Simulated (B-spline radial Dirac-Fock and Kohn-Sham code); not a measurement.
Level of theory: one-electron (LDA, Dirac) transition rates at Dirac-Fock energies; a B-spline atomic structure program. Free neutral atoms.

Q: Order these holes by fluorescence yield, smallest first.
A. Tl K (1s)
B. Te M4 (3d3/2)
C. V L3 (2p3/2)
D. Ni K (1s)
E. Th M4 (3d3/2)

A: B (0.000378), C (0.00205), E (0.0438), D (0.417), A (0.969).

Values without a named source are computed, but for edge energies of neutral atoms, which are taken from tables.
